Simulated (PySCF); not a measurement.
An unknown shows these calculated signals:

¹H NMR (400 MHz, computed): δ 5.68 (q, 1H), 4.75 (t, 2H), 4.10 (d, 3H), 4.06 (q, 2H), 3.11 (t, 2H), 1.46 (t, 3H).

¹³C{¹H} NMR (computed): δ 174.2 (C), 119.3 (CH), 67.3 (CH2), 28.5 (CH2), 17.8 (CH3).

[PySCF 2.14.0 with density-fitted response routines: shielding tensors at PBE0/pcSseg-1 (GIAO); geometry from GFN2-xTB; fast rotation and ring inversion assumed for equivalent nuclei; no relativistic terms; in vacuum; single conformer]

References, each an isolated molecule treated in the same way: ¹H (σ = 31.72 ppm) and ¹³C (σ = 186.93 ppm) vs TMS.

Question: Which of these does the molecule contain: a non-aromatic C=C double bond, an OH group, a Si–H bond, a CH3CH2 unit, a nitrile, an S-methyl group?

Answer: 
- A non-aromatic C=C double bond: yes.
- An OH group: no.
- A Si–H bond: yes (δH 4.10 (d)).
- A CH3CH2 unit: yes (δC 17.8, 67.3; δH 1.46 (t), 4.06 (q)).
- A nitrile: no.
- An S-methyl group: no.

The data belong to `InChI=1S/C5H13ClOSi2/c1-2-7-5(3-8)9-4-6/h3H,2,4,9H2,1,8H3/b5-3+`; they needn't prove each group on their own.

Carbon signals by region: 1 in the far downfield region (above 160 ppm), 1 in the sp2 and nitrile region (100–160 ppm), 1 at 50–100 ppm, 2 below 50 ppm. Above 160 ppm: 174.2, alkene carbon bearing oxygen.

Carbons that carry Cl, above all several Cl atoms, come out too deshielded, partly because spin–orbit coupling is missing. Shifts are as computed. Against solution values, carbons near 30 ppm lie about +3 ppm off and those near 130 ppm about +5 ppm; carbons on Cl a further +6 ppm. Of 1211 compounds with measured shifts, 218 miss one by over three times the rms of a fit or turn the order of signals round; such compounds aren't used in these exercises. Multiplicities follow the n + 1 count of equivalent neighbours, as no J values were calculated; m marks all less simple cases, F and P coupling included.

Time and hardware: the PBE0/pcSseg-1 NMR shielding run behind this (22 atoms in its input) took 1.9 min on one thread of Arm Neoverse N1, with a peak memory of 1 GiB. The host was shared with other jobs, which can slow a run.
